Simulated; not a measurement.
Task: The mean radii <r> (bohr) of the occupied orbitals of an atom or ion are listed with their occupations. Calculated with a radial shooting solver on a logarithmic mesh with Libxc functionals: scalar-relativistic Kohn-Sham, r2SCAN, spin-polarised, spherical densities, finite nucleus; meta-GGA in the generalised Kohn-Sham scheme; Fermi nuclear charge, rms radius of each element as measured or else 0.836 A^(1/3) + 0.57 fm.

orbital  occ.      <r>
1s up       1  0.01554
1s down     1  0.01554
2s up       1  0.06538
2s down     1  0.06538
2p up       3  0.05968
2p down     3  0.05968
3s up       1   0.1686
3s down     1   0.1686
3p up       3   0.1710
3p down     3   0.1710
3d up       5   0.1552
3d down     5   0.1552
4s up       1   0.3700
4s down     1   0.3700
4p up       3   0.3950
4p down     3   0.3950
4d up       5   0.4141
4d down     5   0.4141
4f up       7   0.4290
4f down     7   0.4290
5s up       1   0.8118
5s down     1   0.8120
5p up       3   0.9215
5p down     3   0.9216
5d up       5    1.164
5d down     5    1.159
6s up       1    1.941
6s down     1    1.915
6p up       1    2.347

Name the element and its charge. Open shells, if any, are filled with parallel spins first.

Result: Z = 84, polonium, charge +3: Po3+ in [Hg] 6p1. The 1s radius gives Z: for a bare nucleus <r> = (2 gamma + 1)/(2Z) with gamma = sqrt(1 - (Z/c)^2), 0.01536 bohr for Z = 84, and screening makes it slightly larger (0.01554 here). The occupations add up to 81, and the charge is Z minus that.

Cost: the calculation behind this took 0.28 s on one thread (processor not recorded).
